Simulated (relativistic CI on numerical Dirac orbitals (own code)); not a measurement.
**How well does a small relativistic CI reproduce W IV?**

Calculated at this level of theory: Dirac-Coulomb-Breit CI, orbitals from a KLI potential per configuration, a model potential for QED, valence Slater integrals scaled by 0.85, P86 correlation estimate, and configurations built on the next ion tied to the tabulated ionisation energy (semi-empirical) (own radial code, finite nucleus).

Configuration list (outside the closed core [Kr] 4d10 5s2): 4f14 5p6 5d3, 4f14 5p6 5d2 6s, 4f14 5p6 5d2 6p, 4f14 5p6 5d2 6d, 4f14 5p6 5d2 7s, 4f14 5p6 5d2 5f, 4f14 5p6 5d2 6f, 4f14 5p6 5d 6s2, 4f14 5p6 5d 6s 6p, 4f14 5p6 5d2 5g, 4f14 5p6 5d 5f2, 4f14 5p6 5d2 7p, 4f14 5p6 5d 6p2, 4f14 5p5 5d4, 4f14 5p6 5d2 7d, 4f14 5p6 5d 6s 7s, 4f14 5p6 5d 5g2, 4f14 5p6 5d 5f 6s, 4f14 5p6 5d2 7f, 4f13 5p6 5d4, 4f12 5p6 5d5, 4f14 5p6 5d 5g 6s, 4f14 5p6 5d 6p 7s, 4f14 5p6 5d 5f 6p. Levels of other configurations are missing.

```
  Configuration  Term (tabulated)     J  Measured (cm⁻¹)  Computed  Error  Purity (%)
   4f14 5p6 5d3                4F   3/2              0.0         0      0          90
   4f14 5p6 5d3                4F   5/2           3537.5      2988   -550          96
   4f14 5p6 5d3                4F   7/2           6744.6      5892   -852          93
   4f14 5p6 5d3                4F   9/2           9256.4      8373   -883          79
   4f14 5p6 5d3              4P †   1/2          11772.9     11830     57          64
   4f14 5p6 5d3                2G   7/2          15260.9     14740   -521          91
   4f14 5p6 5d3                4P   5/2          17189.9     16537   -653          91
   4f14 5p6 5d3              2P †   1/2          18364.8     17881   -484          60
   4f14 5p6 5d3              2D †   3/2          18519.0     42969  24450          97
   4f14 5p6 5d3                2H  11/2          22223.1     21394   -829         100
   4f14 5p6 5d3                2D   5/2          22766.4     22167   -599          86
   4f14 5p6 5d3                2F   5/2          27937.6     28161    223          86
   4f14 5p6 5d3                2F   7/2          28412.1     28282   -130          93
4f14 5p6 5d2 6s                4F   3/2          32692.4     40446   7754          95
4f14 5p6 5d2 6s              4F †   5/2          35093.8     42474   7380          59
4f14 5p6 5d2 6s                4F   7/2          39029.7     46171   7142          97
4f14 5p6 5d2 6s                4F   9/2          43224.4     50051   6826          96
   4f14 5p6 5d3              2D †   5/2          43286.6     42704   -582          57
4f14 5p6 5d2 6s                4P   1/2          45516.9     53264   7747          96
4f14 5p6 5d2 6s                4P   3/2          47679.6     55057   7378          90
4f14 5p6 5d2 6s                2D   3/2          51860.4     59021   7161          74
4f14 5p6 5d2 6s                2F   7/2          52828.2     59773   6945          70
4f14 5p6 5d2 6s              2D †   5/2          56415.5     62964   6549          58
4f14 5p6 5d2 6s                2G   9/2          57050.1     64095   7045          95
4f14 5p6 5d2 6s                2G   7/2          58372.5     65252   6879          74
4f14 5p6 5d2 6s                2P   1/2          59628.2     66864   7236          89
4f14 5p6 5d2 6s                2P   3/2          64681.0     71307   6626          85
4f14 5p6 5d2 6s                2S   1/2          77607.9     84709   7101          93
4f14 5p6 5d2 6p             4G° †   5/2          85290.0     91998   6708          64
4f14 5p6 5d 6s2                2D   3/2          87172.2     94673   7500          93
4f14 5p6 5d2 6p               4G°   7/2          92845.7     98862   6016          79
4f14 5p6 5d 6s2                2D   5/2          94725.1    101642   6917          95
4f14 5p6 5d2 6p             4D° †   1/2          98463.7    105048   6585          68
4f14 5p6 5d2 6p             4G° †   9/2          99028.3    104762   5733          59
4f14 5p6 5d2 6p             2D° †   3/2         100449.9    105723   5273          56
4f14 5p6 5d2 6p             4D° †   5/2         103216.5    109119   5902          58
4f14 5p6 5d2 6p               4D°   1/2         103682.4    109554   5871          82
4f14 5p6 5d2 6p             2G° †   7/2         106730.4    112213   5483          55
4f14 5p6 5d2 6p             2G° †   7/2         108872.0    117064   8192          56
4f14 5p6 5d2 6p               4D°   3/2         108922.3    114235   5313          73
4f14 5p6 5d2 6p               4G°  11/2         109190.3    113948   4758          96
4f14 5p6 5d2 6p             2F° †   5/2         110658.5    116199   5540          60
4f14 5p6 5d2 6p             4P° †   3/2         113533.1    119101   5567          60
4f14 5p6 5d2 6p               2G°   9/2         115422.9    120668   5245          82
```

Measured levels from J. Phys. B 45, 035001 (2012); pairs were made by configuration, J and term (by the parent term or in order of energy where a name repeats, and in order of energy where the table uses no LS term). Purity is the weight of the leading LS term in the computed level.

Mean error of the excited levels by configuration (cm⁻¹): 4f14 5p6 5d3 1434 (-533 without †); 4f14 5p6 5d2 6s 7126 (7153 without †); 4f14 5p6 5d2 6p 5870 (5441 without †); 4f14 5p6 5d 6s2 7209. Over the 43 excited levels shown the mean absolute error is 5283 cm⁻¹ and the largest 24450, and the median relative error of those above 1,000 cm⁻¹ is 7.3 %. Of these pairs 15 are doubtful; for the other 28 the mean difference is 4739 cm⁻¹ and the largest 7754. Even a pair in which no doubt was found can be wrongly paired or wrongly tabulated, most likely where its miss stands apart from the others of its configuration. Up to 115423 cm⁻¹ the extract of the source used here holds 66 excited levels; those that are not shown can miss by more.

† marks a pair whose pairing or tabulated value may be wrong. One reason is a purity under 70 % in a level that the table gives with an LS term; the others (energies in cm⁻¹) are:
- 4f14 5p6 5d3 2D, J = 3/2 at 18519.0: the name repeats in the configuration.

Configurations that consist of the next ion and one excited electron were tied to the ionisation energy of NIST ASD (38.2 ± 0.4 eV, semi-empirical). That energy is itself uncertain by about 3200 cm⁻¹, and the tied configurations share that uncertainty.

Cost: the calculation behind this needed 14 s of wall time on one thread (processor not recorded).
